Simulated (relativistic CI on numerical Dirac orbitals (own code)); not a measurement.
**What each ingredient does to the levels of Db LXVIII**

Base calculation: Dirac-Coulomb-Breit CI, separate exchange-only KLI orbitals for each configuration, a model potential for QED, unscaled Slater integrals.

CI space (outside the closed core [Ar] 3d10): 4s²4p⁶4d², 4s²4p⁶4d4f, 4s²4p⁵4d³, 4s²4p⁵4d²4f, 4s4p⁶4d³, 4s4p⁶4d²4f, 4s²4p⁶4f5s, 4s²4p⁶4d5s, 4s²4p⁶4d5p, 4s²4p⁶4f², 4s²4p⁵4f³, 4s4p⁶4f³, 4s²4p⁶4f5p, 4s²4p⁵4f²5p, 4s4p⁶4f²5p. Double excitations out of closed p, d and f shells are left out; levels of such configurations are missing from the list, as are those of other unlisted configurations, and high levels can miss mixing partners.

Variants: (1) only the first configuration. Shifts of the energy above 4s²4p⁶4d² ³F2, in eV, for the lowest level and the first level of each name with at least 55 % of one term (blank where a level changes its place among those of its configuration and J or its character, or is not in the variant):

```tsv
Level	Base	Δ(1)
4s²4p⁶4d² ³F2	0.000	0.000
4s²4p⁶4d² ³P0	15.537	+0.205
4s²4p⁶4d² ³F3	114.862	+0.008
4s²4p⁶4d² ³P1	124.141	+0.378
4s²4p⁶4d² ¹G4	124.223	+0.250
4s²4p⁶4d² ³F4	234.995	+0.131
4s²4p⁶4d² ¹S0	256.421	-0.233
4s²4p⁶4d4f ³H°4	441.775	
4s²4p⁵4d³ ³I°7	517.213
```

At this charge energies of transitions that change n are usually good to better than 1 %, and those within a shell (Δn = 0) to a few per cent.

Ionisation energy from the two ground configurations alone: base 4806.35 eV. The NIST ASD value (theoretical) is 4810 eV.

LS names give the leading component of a level, which can be under half, so a name can repeat, a term be missing and a line seem to break the LS rules.

Timing: of two timed runs behind this, the shorter took 0.06 s of wall time and the longer 1.4 s, on one thread of Arm Neoverse V1. The hosts were shared, so the times are rough.
